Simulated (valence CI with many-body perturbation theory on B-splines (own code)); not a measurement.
Questions on Lr⁵²⁺

Computed by valence CI with perturbative core correlation (CI+MBPT): five valence electrons over a frozen Dirac-Fock core [Kr] 4d10, radial functions for each j: 7 s, 7 p, 7 d, 7 f, 4 g, 2 h, with the one-electron correlation potential Σ1 (screened to all orders), the two-electron term Σ2, the three-electron term Σ3, Breit, model QED; selected single and double excitations, second order for the rest (own B-spline code, finite nucleus).

The last digits are not significant, and no measured levels were compared; by estimate large intervals hold to a few tenths of a per cent, small ones and those within an open d or f shell to about a per cent. Among the levels kept, up to 500 cm⁻¹ of a level comes from second order outside the variational space, and about a tenth of that is noise between levels of different J, which matters for small intervals. Only levels of the ground parity were solved; by the run's estimate the other parity begins above the list, which can be wrong where configurations are misplaced.

Levels are named by their leading jj configuration (3d3/2^4 stands for four electrons in 3d with j = 3/2), which in mixed levels can hold well under half, so a name can repeat and another be missing.

Rates and lifetimes use the calculated energies. Strong lines usually hold to 10 to 20 %, long lifetimes can be off by a factor of two.

Question: What is the ground level?

Answer: (4f5/2^5) J=5/2, composition 35 % 4f5 4G° + 22 % 4f5 2F° + 16 % 4f5 6H°, g = 0.759.

Question: How well does LS coupling describe the low levels?

Answer: Among the lowest 20 levels the leading LS term, summed over configurations, holds 29 % on average. For single configurations the figures are 29 % in LS and 93 % in jj coupling. Terms mix most in the J = 9/2 level at 35.864 eV, where the leading one holds 17 %.

Question: What is the ionisation energy?

Answer: 2945.3 eV; NIST lists 2860 ± 150 eV (theoretical).

Question: Name the longest-lived excited levels whose lifetime is computed, and their main decay.

Answer: (4f5/2^3 4f7/2^2) J=21/2 at 56.776 eV lives 119 s, mostly by M1 to (4f5/2^3 4f7/2^2) J=19/2; (4f5/2^4 4f7/2) J=11/2 at 30.393 eV lives 27.6 ms, mostly by M1 to (4f5/2^4 4f7/2) J=9/2. The lifetime of (4f5/2^4 4f7/2) J=15/2 is too uncertain to give, and may be longer.

Run time: the run behind this took 8.1 min (wall time) on one thread of Arm Neoverse V1. The host was shared with other jobs, which can slow a run.
